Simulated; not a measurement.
All-electron atom: Db II in [Rn] 5f14 6d2 7s2. Calculated with a radial shooting solver on a logarithmic mesh with Libxc functionals: Dirac Kohn-Sham, exchange-only B88, spin-unpolarised, spherical densities, finite nucleus; open shells fill j = l - 1/2 first; Fermi nuclear charge, rms radius 5.96 fm (estimated from 0.836 A^(1/3) + 0.57 fm).

Unscreened Slater integrals over Kohn-Sham orbitals (hartree). Large and small components are both included. Empty in this configuration: 6d5/2.

integral,value
"F0(6d3/2,6d3/2)",0.40473
"F2(6d3/2,6d3/2)",0.20948
"F0(6d3/2,7s1/2)",0.33932
"G2(6d3/2,7s1/2)",0.12764
"F0(6d3/2,5f7/2)",0.51437
"F2(6d3/2,5f7/2)",0.15001
"G3(6d3/2,5f7/2)",0.054969
"G5(6d3/2,5f7/2)",0.042082
"F0(6d3/2,5f5/2)",0.51609
"F2(6d3/2,5f5/2)",0.14584
"G1(6d3/2,5f5/2)",0.063558
"G3(6d3/2,5f5/2)",0.050805
"F0(6d3/2,6d5/2)",0.38914
"F2(6d3/2,6d5/2)",0.20025
"G2(6d3/2,6d5/2)",0.19945
"G4(6d3/2,6d5/2)",0.13076
"F0(7s1/2,7s1/2)",0.30550
"F0(7s1/2,5f7/2)",0.38907
"G3(7s1/2,5f7/2)",0.018202
"F0(7s1/2,5f5/2)",0.38992
"G3(7s1/2,5f5/2)",0.017283
"F0(7s1/2,6d5/2)",0.33110
"G2(7s1/2,6d5/2)",0.13754
"F0(5f7/2,5f7/2)",0.99241
"F2(5f7/2,5f7/2)",0.49577
"F4(5f7/2,5f7/2)",0.32587
"F6(5f7/2,5f7/2)",0.24024
"F0(5f7/2,5f5/2)",1.0066
"F2(5f7/2,5f5/2)",0.50304
"F4(5f7/2,5f5/2)",0.33084
"G2(5f7/2,5f5/2)",0.50191
"G4(5f7/2,5f5/2)",0.33023
"G6(5f7/2,5f5/2)",0.24357
"F0(5f7/2,6d5/2)",0.48148
"F2(5f7/2,6d5/2)",0.12989
"F4(5f7/2,6d5/2)",0.063081
"G1(5f7/2,6d5/2)",0.054795
"G3(5f7/2,6d5/2)",0.043934
"G5(5f7/2,6d5/2)",0.033885
"F0(5f5/2,5f5/2)",1.0213
"F2(5f5/2,5f5/2)",0.51111
"F4(5f5/2,5f5/2)",0.33648
"F0(5f5/2,6d5/2)",0.48289
"F2(5f5/2,6d5/2)",0.12602
"F4(5f5/2,6d5/2)",0.060183
"G1(5f5/2,6d5/2)",0.049231
"G3(5f5/2,6d5/2)",0.040439
"G5(5f5/2,6d5/2)",0.031444
"F0(6d5/2,6d5/2)",0.37533
"F2(6d5/2,6d5/2)",0.19345
"F4(6d5/2,6d5/2)",0.12659

Time and hardware: the calculation behind this needed 0.22 s (wall time) on one thread (processor not recorded).
